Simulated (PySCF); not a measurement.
## Ions at one geometry of Pb(NCS)2

PySCF 2.14.0, RKS PBE0, Pb def2-SVP with ECP60, N def2-SVP, C def2-SVP, S def2-SVP; non-relativistic Hamiltonian with scalar-relativistic core potentials where named; density fitting; no spin-orbit coupling; singlets restricted, open shells unrestricted. The geometry is relaxed for charge 0, singlet, vacuum:

```xyz
7

Pb    0.0000    0.0000   -1.0367
N     1.5938    0.0000    0.4610
C     2.7075    0.0000    0.9040
S     4.1673    0.0000    1.5195
N    -1.5938    0.0000    0.4610
C    -2.7075    0.0000    0.9040
S    -4.1673    0.0000    1.5195
```

Energies count from the relaxed state; an electron taken off or put on is at rest in vacuum. Charges and spins are Mulliken's.

```
                     state  energy (eV)  spin squared  charge on Pb1 (e)  spin on Pb1 (e)  dipole about the centre of mass (D)
 charge 0, singlet, vacuum         0.00          0.00               0.93             0.00                                 5.95
charge -1, doublet, vacuum        -2.07          0.75               0.29             0.93                                 6.35
```

What does the state charge +1, doublet, vacuum give?

energy (eV) 8.54, spin squared 0.77, charge on Pb1 (e) 1.14, spin on Pb1 (e) -0.02, dipole about the centre of mass (D) 0.85.

With an electron taken off (doublet) the charges change, summed by element, by Pb +0.20 e, N +0.11 e, C +0.07 e, S +0.62 e. The vertical ionisation energy is 8.54 eV, against −ε(HOMO) = 6.94 eV of the relaxed state. The level lies 1.6 eV too high, as is usual for semilocal functionals and global hybrids, which keep a self-interaction error.

With an electron put on (doublet) the charges change, summed by element, by Pb -0.64 e, N +0.11 e, C -0.08 e, S -0.39 e. The vertical electron affinity is 2.07 eV, against −ε(LUMO) = 3.59 eV of the relaxed state. The basis has no diffuse functions, which an added electron needs.

Open shells may have lower solutions than those found.

Run times: 4 timed runs behind this (inputs of 7 atoms) took 4.7 to 39 s of wall time each, on 2 threads of Arm Neoverse V1. The hosts were shared with other jobs, which can slow a run.
